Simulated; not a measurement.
Results of a calculation; reference values are marked as such.
Exchange energies: the exact (Fock) value of the Kohn-Sham orbitals and density-functional approximations, as 100 (|E| - |E exact|)/|E exact|, negative where the magnitude is too small. Species: Og [Rn] 5f14 6d10 7s2 7p6; Li2+ 1s1; C2+ [He] 2s2; Cd [Kr] 4d10 5s2; Mo [Kr] 4d5 5s1. Code: a radial shooting solver on a logarithmic mesh with Libxc functionals. Model: non-relativistic Kohn-Sham, exchange-only B88, spin-polarised, spherical densities, point nucleus. Every spin shell is full or empty, so the densities are truly spherical. Functionals are evaluated on that one density, not self-consistently.

\begin{tabular}{lrrrrr}
functional & Og & Li2+ & C2+ & Cd & Mo \\ \hline
exact (hartree) & -645.709 & -0.932651 & -4.30470 & -148.732 & -119.752 \\
LDA & -3.22 & -14.17 & -12.83 & -4.89 & -5.17 \\
B88 & +0.01 & -0.75 & -0.15 & +0.07 & +0.08 \\
PBE & -0.36 & -1.96 & -0.95 & -0.38 & -0.39 \\
PBEsol & -1.57 & -6.23 & -5.27 & -2.26 & -2.36 \\
revPBE & -0.30 & -0.49 & +0.28 & -0.24 & -0.22 \\
PW91 & 0.00 & -1.66 & -0.61 & +0.04 & +0.04 \\
PW86 & -0.54 & -0.20 & +0.75 & -0.12 & -0.04 \\
OPTX & +2.29 & -0.51 & 0.00 & +1.23 & +1.08 \\
AM05 & -3.09 & -10.95 & -10.12 & -4.55 & -4.78 \\
APBE & +0.14 & -0.41 & +0.63 & +0.37 & +0.40 \\
revTPSS & -0.90 & +0.06 & +0.30 & -0.87 & -0.83 \\
r2SCAN & -0.30 & +0.07 & -0.38 & -0.06 & -0.03 \\
TASK & -1.60 & +0.07 & -2.71 & -2.25 & -2.30 \\
MVS & -0.02 & +0.08 & -0.54 & +0.09 & +0.07 \\
\end{tabular}

Timing: 5 timed runs behind this needed 0.06 to 0.39 s of wall time each (median 0.22 s), on one thread (processor not recorded).
